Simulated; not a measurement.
Db4+, configuration [Xe] 4f14 5d10 5f14 6p6 6d1 7s2 (not the ground configuration). Calculated with a radial shooting solver on a logarithmic mesh with Libxc functionals: Dirac Kohn-Sham, HCTH/407, spin-unpolarised, spherical densities, finite nucleus; open shells fill j = l - 1/2 first; Fermi nuclear charge, rms radius 5.96 fm (estimated from 0.836 A^(1/3) + 0.57 fm).

Unscreened Slater integrals over Kohn-Sham orbitals (cm^-1). Large and small components are both included. Empty in this configuration: 6d5/2.

F0(7s1/2,7s1/2): 82533
F0(7s1/2,6d3/2): 92333
G2(7s1/2,6d3/2): 29431
F0(7s1/2,5f7/2): 103800
G3(7s1/2,5f7/2): 6177.8
F0(7s1/2,5f5/2): 104060
G3(7s1/2,5f5/2): 5978.0
F0(7s1/2,6d5/2): 91178
G2(7s1/2,6d5/2): 32385
F0(6d3/2,6d3/2): 111890
F2(6d3/2,6d3/2): 60879
F0(6d3/2,5f7/2): 136340
F2(6d3/2,5f7/2): 45893
G3(6d3/2,5f7/2): 17120
G5(6d3/2,5f7/2): 13467
F0(6d3/2,5f5/2): 136820
F2(6d3/2,5f5/2): 44940
G1(6d3/2,5f5/2): 18906
G3(6d3/2,5f5/2): 16109
F0(6d3/2,6d5/2): 109390
F2(6d3/2,6d5/2): 59432
G2(6d3/2,6d5/2): 59212
G4(6d3/2,6d5/2): 40185
F0(5f7/2,5f7/2): 226240
F2(5f7/2,5f7/2): 114430
F4(5f7/2,5f7/2): 75678
F6(5f7/2,5f7/2): 55960
F0(5f7/2,5f5/2): 228910
F2(5f7/2,5f5/2): 115740
F4(5f7/2,5f5/2): 76561
G2(5f7/2,5f5/2): 115480
G4(5f7/2,5f5/2): 76417
G6(5f7/2,5f5/2): 56523
F0(5f7/2,6d5/2): 131260
F2(5f7/2,6d5/2): 42213
F4(5f7/2,6d5/2): 21833
G1(5f7/2,6d5/2): 17090
G3(5f7/2,6d5/2): 14754
G5(5f7/2,6d5/2): 11719
F0(5f5/2,5f5/2): 231700
F2(5f5/2,5f5/2): 117200
F4(5f5/2,5f5/2): 77572
F0(5f5/2,6d5/2): 131690
F2(5f5/2,6d5/2): 41298
F4(5f5/2,6d5/2): 21092
G1(5f5/2,6d5/2): 15752
G3(5f5/2,6d5/2): 13865
G5(5f5/2,6d5/2): 11082
F0(6d5/2,6d5/2): 107100
F2(6d5/2,6d5/2): 58345
F4(6d5/2,6d5/2): 39586

Time and hardware: the run behind this needed 0.22 s of wall time on one thread (processor not recorded).
